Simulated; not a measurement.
Question: The mean radii <r> (bohr) of the occupied orbitals of an atom or ion are listed with their occupations. Calculated with a radial shooting solver on a logarithmic mesh with Libxc functionals: scalar-relativistic Kohn-Sham, PBEsol, spin-polarised, spherical densities, finite nucleus; Fermi nuclear charge, rms radius of each element as measured or else 0.836 A^(1/3) + 0.57 fm.

orbital  occ.      <r>
1s up       1  0.01124
1s down     1  0.01124
2s up       1  0.04713
2s down     1  0.04713
2p up       3  0.04577
2p down     3  0.04577
3s up       1   0.1222
3s down     1   0.1222
3p up       3   0.1295
3p down     3   0.1295
3d up       5   0.1187
3d down     5   0.1187
4s up       1   0.2616
4s down     1   0.2616
4p up       3   0.2876
4p down     3   0.2876
4d up       5   0.2970
4d down     5   0.2970
4f up       7   0.2851
4f down     7   0.2851
5s up       1   0.5252
5s down     1   0.5252
5p up       3   0.5998
5p down     3   0.5997
5d up       5   0.6883
5d down     5   0.6878
6s up       1    1.136
6s down     1    1.133
6p up       3    1.429
6p down     2    1.426
5f up       7   0.9319
5f down     7   0.9260
7s up       1    2.747
7s down     1    2.788
6d up       1    2.142

Name the element and its charge. Open shells, if any, are filled with parallel spins first.

Answer: Z = 104, rutherfordium, charge +2: Rf2+ in [Hg] 5f14 6p5 6d1 7s2. The 1s radius gives Z: for a bare nucleus <r> = (2 gamma + 1)/(2Z) with gamma = sqrt(1 - (Z/c)^2), 0.01107 bohr for Z = 104, and screening makes it slightly larger (0.01124 here). The occupations add up to 102, and the charge is Z minus that.

The run behind this took 0.41 s (wall time) on one thread (processor not recorded).
